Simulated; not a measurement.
The numbers below are computed, except where a source is named.
All-electron atom: the protactinium ion Pa80+ in [Ne] 3s1. Level of theory: Dirac Kohn-Sham, PBEsol, spin-unpolarised, spherical densities, finite nucleus; Fermi nuclear charge, rms radius 5.6995 fm (a radial shooting solver on a logarithmic mesh with Libxc functionals).

Normalised radial functions P(r) = r R(r) (large component), r in bohr:

| r | 1s1/2 | 2s1/2 |
|---|---|---|
| 0.001046 | 2.8437 | 1.1622 |
| 0.00116 | 3.0433 | 1.2408 |
| 0.001287 | 3.2530 | 1.3228 |
| 0.00144 | 3.4900 | 1.4144 |
| 0.001598 | 3.7198 | 1.5022 |
| 0.001773 | 3.9585 | 1.5922 |
| 0.001967 | 4.2051 | 1.6835 |
| 0.0022 | 4.4780 | 1.7824 |
| 0.002442 | 4.7366 | 1.8735 |
| 0.002709 | 4.9981 | 1.9626 |
| 0.00303 | 5.2801 | 2.0544 |
| 0.003362 | 5.5390 | 2.1336 |
| 0.003731 | 5.7915 | 2.2045 |
| 0.00414 | 6.0335 | 2.2645 |
| 0.00463 | 6.2767 | 2.3133 |
| 0.005138 | 6.4809 | 2.3402 |
| 0.005701 | 6.6582 | 2.3451 |
| 0.006377 | 6.8119 | 2.3211 |
| 0.007075 | 6.9131 | 2.2667 |
| 0.007851 | 6.9675 | 2.1763 |
| 0.008711 | 6.9689 | 2.0453 |
| 0.009744 | 6.9043 | 1.8535 |
| 0.01081 | 6.7780 | 1.6241 |
| 0.012 | 6.5844 | 1.3421 |
| 0.01342 | 6.2992 | 0.9776 |
| 0.01489 | 5.9643 | 0.5829 |
| 0.01652 | 5.5663 | 0.1368 |
| 0.01833 | 5.1122 | -0.3552 |
| 0.0205 | 4.5726 | -0.9258 |
| 0.02275 | 4.0388 | -1.4797 |
| 0.02525 | 3.4896 | -2.0396 |
| 0.02824 | 2.9010 | -2.6256 |
| 0.03133 | 2.3756 | -3.1290 |
| 0.03477 | 1.8875 | -3.5674 |
| 0.03858 | 1.4502 | -3.9160 |
| 0.04315 | 1.0473 | -4.1654 |
| 0.04788 | 0.7415 | -4.2620 |
| 0.05312 | 0.5014 | -4.2192 |
| 0.05942 | 0.3107 | -4.0188 |
| 0.06593 | 0.1878 | -3.7029 |
| 0.07316 | 0.1065 | -3.2860 |
| 0.08118 | 0.0563 | -2.8012 |
| 0.0908 | 0.0260 | -2.2466 |
| 0.1007 | 0.0116 | -1.7424 |
| 0.1118 | 0.0047 | -1.2829 |
| 0.125 | 0.0016 | -0.8655 |
| 0.1387 | 0.0005 | -0.5625 |
| 0.154 | 0.0001 | -0.3410 |
| 0.1708 | 0.0000 | -0.1914 |
| 0.1911 | 0.0000 | -0.0934 |
| 0.212 | 0.0000 | -0.0435 |
| 0.2352 | 0.0000 | -0.0183 |
| 0.2631 | 0.0000 | -0.0063 |
| 0.292 | 0.0000 | -0.0020 |
| 0.324 | 0.0000 | -0.0006 |
| 0.3595 | 0.0000 | -0.0001 |
| 0.4021 | 0.0000 | 0.0000 |
| 0.4461 | 0.0000 | 0.0000 |

1s1/2: eigenvalue -120748 eV, 0 radial nodes, <r> = 0.0139 bohr, 90 % of the charge inside 0.0257 bohr. 2s1/2: eigenvalue -28624 eV, 1 radial node at r = 0.0170 bohr, <r> = 0.0567 bohr, 90 % of the charge inside 0.0895 bohr.

Time and hardware: the calculation behind this took 0.04 s (wall time) on one thread (processor not recorded).
